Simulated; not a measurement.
Reaction (formal exchange of groups at the Al–S bond): `[SH][Al]([Cl])[Br]` + `OC[BH][AlH2]` → `[AlH2][BH][Al]([Cl])[Br]` + `OCS`

Calculated with an electronic-structure code (gas phase, PBE0-D4/def2-TZVP geometries, no zero-point term in ΔE). CBS: MP2 limit from def2 TZ/QZ plus the TZ coupled-cluster correction, frozen cores. Functionals use def2-TZVPP. B3LYP here is the variant with VWN-RPA as its local correlation; programs differ in this. HSE06 is defined as in plane-wave codes. For Br outer-core shells are correlated without core-valence functions, which leaves a few kJ/mol of doubt a bond. Scalar relativity is left out up to krypton. One conformer a species, not always the lowest.

| level | ΔE (kJ/mol) | difference from CCSD(T)/CBS |
| --- | --- | --- |
| LDA (SPW92) | 152.4 | -2.6 |
| PBE-D4 | 147.7 | -7.3 |
| revPBE-D4 | 146.6 | -8.4 |
| r2SCAN-D4 | 158.1 | 3.1 |
| B97M-V | 157.0 | 2.0 |
| PBE0-D4 | 152.3 | -2.7 |
| r2SCANh-D4 | 158.9 | 3.9 |
| HSE06-D4 | 152.1 | -2.9 |
| BHLYP-D4 | 158.6 | 3.6 |
| CAM-B3LYP-D4 | 157.3 | 2.3 |
| ωB97X-V | 153.4 | -1.6 |
| ωB97M-V | 158.4 | 3.4 |
| B2PLYP | 156.6 | 1.6 |
| PBE-QIDH | 157.7 | 2.7 |
| PBE | 147.0 | -8.0 |
| revPBE | 145.0 | -10.0 |
| BLYP | 148.4 | -6.6 |
| r2SCAN | 158.1 | 3.1 |
| PBE0 | 151.8 | -3.2 |
| B3LYP | 153.1 | -1.9 |
| r2SCANh | 158.9 | 3.9 |
| r2SCAN0 | 159.9 | 4.9 |
| BHLYP | 157.7 | 2.7 |
| CAM-B3LYP | 156.8 | 1.8 |
| LC-ωPBE | 156.2 | 1.2 |
| RPA@PBE/def2-TZVPP | 146.3 | -8.7 |
| HF/def2-SVP | 160.0 | 5.0 |
| MP2/def2-SVP | 160.5 | 5.5 |
| CCSD/def2-SVP | 152.4 | -2.6 |
| CCSD(T)/def2-SVP | 151.3 | -3.7 |
| HF/def2-TZVPP | 157.0 | 2.0 |
| MP2/def2-TZVPP | 162.1 | 7.1 |
| SCS-MP2/def2-TZVPP | 157.6 | 2.6 |
| CCSD/def2-TZVPP | 153.7 | -1.3 |
| CCSD(T)/def2-TZVPP | 153.0 | -2.0 |
| MP2/def2-QZVPP | 163.2 | 8.2 |
| SCS-MP2/def2-QZVPP | 158.9 | 3.9 |
| HF/CBS(def2) | 156.6 | 1.6 |
| MP2/CBS(def2) | 164.2 | 9.2 |
| CCSD/CBS(def2) | 155.8 | 0.8 |
| CCSD(T)/CBS | 155.0 | 0 |

Largest T1 diagnostic among the species: 0.011.

From BLYP to BHLYP (50 % exact exchange), in def2-TZVPP and without D4, ΔE moves by +9.3 kJ/mol. At CCSD(T), def2-SVP lies −3.7 kJ/mol from the extrapolated value and def2-TZVPP −2.0 kJ/mol. Leaving LDA and LC-ωPBE aside and taking each functional with its dispersion term where it has one, the values, not all of them listed here, spread over 13.3 kJ/mol, from revPBE-D4 to r2SCAN0-D4. LDA lies +5.4 kJ/mol from PBE without D4.

CCSD(T)/CBS has its own doubt, a few kJ/mol and more with outer-core shells, so smaller differences from it don't rank the levels.

Wall times of runs on species here (5 to 10 atoms): LC-wPBE/def2-TZVPP single point (3 runs), 1.2 to 3.3 s each; BHLYP-D4/def2-TZVPP single point (4 runs), 1.3 to 8.1 s each; B3LYP-D4/def2-TZVPP single point (4 runs), 1.6 to 11 s each; wB97X-V/def2-TZVPP single point (4 runs), 3 to 15 s each; wB97M-V/def2-TZVPP single point (4 runs), 3.8 to 24 s each; PBE0-D4/def2-TZVP vibrational analysis (4 runs), 35 s to 3.2 min each. They ran on 2 to 4 threads of Arm Neoverse V2 or Intel Xeon Platinum 8488C (where recorded). Some hosts were shared, and the program was a development build.
